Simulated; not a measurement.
Q: Cm+, configuration [Rn] 5f7 6f2 (not the ground configuration). All-electron calculation, Dirac Kohn-Sham, BLYP, spin-unpolarised, spherical densities, point nucleus; open shells fill j = l - 1/2 first. Program: a radial shooting solver on a logarithmic mesh with Libxc functionals.

Spin-orbit splittings of the eigenvalues, e(l+1/2) - e(l-1/2), with zeta = 2 splitting/(2l+1) and mean radii in bohr:

shell  occ.  splitting (eV)  zeta (eV)  <r> j=l-1/2  <r> j=l+1/2
2p        6            4746       3164      0.04253      0.05333
3p        6            1106      737.2       0.1292       0.1486
3d       10           218.5      87.40       0.1278       0.1334
4p        6           294.5      196.3       0.2961       0.3337
4d       10               ?          ?       0.3287       0.3397
4f       14           14.38      4.110       0.3250       0.3304
5p        6           73.39      48.93       0.6351       0.7151
5d       10           10.93      4.373       0.7902       0.8179
5f        7           1.406     0.4018        1.197        1.231
6p        6           12.11      8.074        1.492        1.728
6f        2         0.02267   0.006476        6.695        6.753

Estimate the 4d splitting.

A: 53.28 eV (zeta = 21.31 eV).

Cost: the run behind this took 0.34 s of wall time on one thread (processor not recorded).
